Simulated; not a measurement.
Reaction (ligand exchange at a Ge–C bond): `[GeH3][CH]1BOB1` + `NB(O)F` → `NB(F)[O][GeH3]` + `B1CBO1`

Gas-phase electronic energies from the program, PBE0-D4/def2-TZVP geometries. CCSD(T)/CBS adds triple-zeta CCSD(T) − MP2 to the extrapolated MP2 energy (def2 sets, frozen cores). DFT in def2-TZVPP. For Ge outer-core shells are correlated without core-valence functions, which leaves a few kJ/mol of doubt a bond. Scalar relativity is left out up to krypton. Each species was taken in one conformer, which may not be the lowest.

Problem. Is it downhill or uphill in electronic energy at CCSD(T)/CBS, and by how much? (Best estimate.)

Solution. The program gave: Downhill: ΔE = -0.24 eV.

Problem. What do these levels give: PBE-D4, r2SCAN, HF/def2-TZVPP, MP2/def2-TZVPP, CCSD(T)/def2-TZVPP, SCS-MP2/def2-QZVPP? (An estimate is asked.)

Solution. Computed: PBE-D4 -0.22, r2SCAN -0.30, HF/def2-TZVPP -0.50, MP2/def2-TZVPP -0.24, CCSD(T)/def2-TZVPP -0.27, SCS-MP2/def2-QZVPP -0.30 eV.

Largest T1 diagnostic among the species: 0.014.

The D4 term adds +0.04 eV with B3LYP and +0.02 eV with PBE0; it sums over pairs of atoms, weighted by their polarisabilities, and B3LYP, whose exchange is more repulsive, gets the larger term. In def2-TZVPP, CCSD(T) changes the Hartree–Fock value by +0.23 eV (the triples alone add +0.03 eV) and MP2 changes it by +0.26 eV.

B3LYP here is the variant with VWN-RPA as its local correlation; programs differ in this.

Wall-clock times of runs on species here (7 to 11 atoms): PBE-D4/def2-TZVPP single point (4 runs), 1.4 to 2.1 s each; MP2/def2-QZVPP single point (4 runs), 8.5 to 20 s each; PBE0-D4/def2-TZVP relaxation (4 runs), 12 to 21 s each; PBE0-D4/def2-TZVP vibrational analysis (3 runs), 45 to 98 s each. They ran on 2 to 4 threads of various Arm Neoverse and Intel Xeon processors (where recorded). Some hosts were shared, so the times are rough. The program was a development build.
